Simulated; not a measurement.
System: BSiH3F, charge 0, doublet. BSiH3F (SMILES F[B][SiH3], doublet).
B3LYP-D3(BJ)/def2-TZVP minimum from the program:
```
Si
H 1 1.4822
H 1 1.4822 2 108.82
H 1 1.4877 2 109.21 3 -119.14
B 1 2.0324 2 106.27 3 114.06
F 5 1.3043 1 129.21 2 122.10
```
Charge 0, spin multiplicity 2.

Quantity: atomisation energy (electronic, to ground-state atoms), in kcal/mol. UHF or UKS for unpaired electrons; spin-orbit terms are left out. CBS(X,Y): correlation extrapolated as X^-3, Hartree-Fock from the larger set. A bracket is a step between two methods taken in the basis named. The functionals are non-relativistic, so their misses hold any scalar relativity. Double hybrids freeze cores in their MP2 part. 'core' is core correlation in cc-pwCVTZ (1s frozen past Ne), 'X2C' scalar relativity in cc-pVTZ-DK, both at CCSD(T). For partners of very few electrons the exact lower level stands in for a higher one.

CCSD(T)/CBS(cc-pV(T+d)Z,cc-pV(Q+d)Z) + [CCSDT(Q) - CCSD(T)]/cc-pV(D+d)Z + core + X2C gives 443.3 kcal/mol.

Q: How far off this value is PBE/def2-TZVPD, in which direction, and which of these levels come nearer: r2SCAN/def2-TZVPD, B3LYP/def2-TZVPD, PBE0/def2-TZVPD, wB97M-V/def2-TZVPD, B2PLYP/def2-TZVPD, CCSD(T)/CBS(cc-pV(T+d)Z,cc-pV(Q+d)Z) + core + X2C?

A: PBE gives 447.6 kcal/mol, 4.3 kcal/mol above it. Differences of the others: r2SCAN/def2-TZVPD 6.5; B3LYP/def2-TZVPD -0.6; PBE0/def2-TZVPD -1.6; wB97M-V/def2-TZVPD 0.5; B2PLYP/def2-TZVPD -4.1; CCSD(T)/CBS(cc-pV(T+d)Z,cc-pV(Q+d)Z) + core + X2C -0.5 kcal/mol. Nearer than PBE: B3LYP/def2-TZVPD, PBE0/def2-TZVPD, wB97M-V/def2-TZVPD, B2PLYP/def2-TZVPD, CCSD(T)/CBS(cc-pV(T+d)Z,cc-pV(Q+d)Z) + core + X2C.
